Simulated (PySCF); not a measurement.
ThO2(N2)5 at several levels of theory

Computed with PySCF 2.14.0 (density fitting, no spin-orbit coupling) at the geometry relaxed with BP86:

```xyz
13
ThO2(N2)5 (singlet)
Th    0.0212   -0.0239    0.0000
O    -0.2303    0.2360    1.8998
O    -0.2303    0.2360   -1.8998
N     2.8356   -0.0557    0.0000
N     3.9514   -0.0660    0.0000
N     0.9507    2.6857    0.0000
N     1.2612    3.7546    0.0000
N    -2.3472    1.6338    0.0000
N    -3.2436    2.2934    0.0000
N    -2.2601   -1.7281    0.0000
N    -3.1830   -2.3513    0.0000
N     0.8888   -2.6897    0.0000
N     1.2465   -3.7473    0.0000
```

```
level                                                       basis    state  HOMO (eV)  gap (eV)  charge on Th1 (e)  population of f-type functions on Th1 (core shells left out)  dipole about the centre of mass (D)  largest force component (eV/Å)
 BP86    Th Stuttgart RSC 1997 with ECP60, O def2-SVP, N def2-SVP  singlet      -4.61      0.84               0.36                                                          1.44                                 1.58                            0.02
wB97X                                                    the same  singlet      -7.63      7.23               0.38                                                          1.42                                 2.79                            3.25
 BLYP                                                    the same  singlet      -4.37      0.84               0.26                                                          1.47                                 1.62                            0.50
 TPSS                                                    the same  singlet      -4.43      0.90               0.53                                                          1.39                                 1.68                            0.57
 BP86  Th Stuttgart RSC 1997 with ECP60, O def2-TZVP, N def2-TZVP  singlet      -4.64      0.84               1.10                                                          1.24                                 1.58                            1.32
```

Charges are Mulliken's, which hang on the basis. The relaxation used the grid (50, 194), these runs (75, 302) or, all-electron (x2c bases, spin-free X2C Hamiltonian), (99, 590).

Q: What does CAM-B3LYP with Th Stuttgart RSC 1997 with ECP60, O def2-SVP, N def2-SVP give here?

A: state singlet, HOMO (eV) -6.66, gap (eV) 5.19, charge on Th1 (e) 0.35, population of f-type functions on Th1 (core shells left out) 1.43, dipole about the centre of mass (D) 2.72, largest force component (eV/Å) 3.33. Time: 56 s on 4 threads of Arm Neoverse V1 (shared host), from an already converged density.

In the first row's basis the gap widens with exact exchange: 0.8 to 0.9 eV for BLYP, BP86, TPSS (none); 5.2 to 7.2 eV for CAM-B3LYP, wB97X (rising or full at long range).

No frequency check is given that shows the relaxed geometry to be a minimum, and it was reached by following one of several unstable modes of a saddle point. The gap of the closed shell is small, and it wasn't tested for a lower spin-broken solution at this geometry. No other spin state of this charge was computed.

Small gap, closed shell not tested for a spin-broken solution: BLYP, TPSS, BP86 (small-core/TZVP).
